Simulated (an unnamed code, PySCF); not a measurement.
hexamethyldisiloxane (C6H18OSi2), SMILES C[Si](C)(C)O[Si](C)(C)C.

Geometry optimised at B3LYP-D3(BJ)/def2-SVP. One conformer was computed; it need not be the lowest.

Vertical ionisation energy (IE) and electron affinity (EA) in eV. Rows of orbital energies are one-electron estimates. Where ΔSCF, EOM or ADC give a negative EA the extra electron is unbound and the value depends on the basis.

```
level                                                                  IE     EA
------------------------------------------------------------------  -----  -----
−ε(HOMO), −ε(LUMO), HF/def2-SVP (PySCF)                             11.07  -3.99
−ε(HOMO), −ε(LUMO), PBE/def2-SVP (PySCF)                             6.19  -0.43
ΔSCF, PBE/def2-SVPD (unnamed code), final states of multiplicity 2 and 2   8.74  -1.08
```

Problem. What vertical singlet–triplet gap does ΔSCF give with PBE/def2-SVPD (unnamed code)? (The exact figures need the calculation; the answer reports its results.)

Solution. 6.31 eV (triplet above singlet where positive).
